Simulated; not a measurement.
Pu XLI, 54 electrons, occupied as [Kr] 4d10 4f8 (the NIST ground configuration).

Method: scalar-relativistic Kohn-Sham, PBE, spin-polarised, spherical densities, finite nucleus; open shells are filled with parallel spins first (spin-orbit coupling, left out, can overturn this in heavy ions); Fermi nuclear charge, rms radius 5.8948 fm; computed with a radial shooting solver on a logarithmic mesh with Libxc functionals.

Energy parts (Ry):
total: -57279.8059
kinetic: 68184.2357
electron-nucleus: -139293.4514
Hartree: 14686.4082
exchange-correlation: -856.9985

Orbitals (lengths in bohr, moments of r in powers of bohr; <r^-3> diverges for s and p1/2; r(max) is where P^2 peaks):
| orbital | occ. | eigenvalue (Ry) | <r^-3> | r(max) | <r^4> | <r> |
|---|---|---|---|---|---|---|
| 1s down | 1 | -9094.159 | - | 0.007817 | 1.747e-07 | 0.01322 |
| 1s up | 1 | -9094.157 | - | 0.007817 | 1.747e-07 | 0.01322 |
| 2s up | 1 | -1806.678 | - | 0.04673 | 0.00002364 | 0.05548 |
| 2s down | 1 | -1806.653 | - | 0.04673 | 0.00002364 | 0.05548 |
| 2p up | 3 | -1510.602 | 52100 | 0.04015 | 0.00002196 | 0.05198 |
| 2p down | 3 | -1510.579 | 52100 | 0.04015 | 0.00002195 | 0.05198 |
| 3s up | 1 | -542.4206 | - | 0.1323 | 0.0008215 | 0.1428 |
| 3s down | 1 | -541.7495 | - | 0.1322 | 0.0008188 | 0.1427 |
| 3p up | 3 | -460.4298 | 12840 | 0.1354 | 0.0009880 | 0.1473 |
| 3p down | 3 | -459.7129 | 12870 | 0.1353 | 0.0009843 | 0.1471 |
| 3d up | 5 | -391.8151 | 1400 | 0.1108 | 0.0007589 | 0.1340 |
| 3d down | 5 | -391.2605 | 1404 | 0.1107 | 0.0007547 | 0.1338 |
| 4s up | 1 | -215.5728 | - | 0.2896 | 0.01447 | 0.3001 |
| 4s down | 1 | -214.6155 | - | 0.2898 | 0.01454 | 0.3004 |
| 4p up | 3 | -187.5470 | 3762 | 0.3083 | 0.01914 | 0.3199 |
| 4p down | 3 | -186.6653 | 3740 | 0.3085 | 0.01926 | 0.3204 |
| 4d up | 5 | -160.8762 | 390.6 | 0.3074 | 0.02152 | 0.3244 |
| 4d down | 5 | -159.9989 | 387.8 | 0.3076 | 0.02171 | 0.3251 |
| 4f up | 7 | -134.4313 | 93.68 | 0.2585 | 0.01833 | 0.3054 |
| 4f down | 1 | -133.3959 | 93.26 | 0.2592 | 0.01863 | 0.3064 |

The highest occupied level is 4f down at -1814.9 eV. Spin moment in Bohr magnetons: 6. The spin density at the nucleus is -127.4 e/bohr^3 (1s 0.3, 2s -28.7, 3s -270.2, 4s 171.3). Summed over all electrons, <r^2> = 3.394 bohr^2, which gives a Langevin (diamagnetic) susceptibility term of -2.69 x 10^-6 cm^3/mol. The electron density at the nucleus is 8.012e+06 e/bohr^3 (large components only).

Timing: the run behind this took 0.2 s of wall time on one thread (processor not recorded).
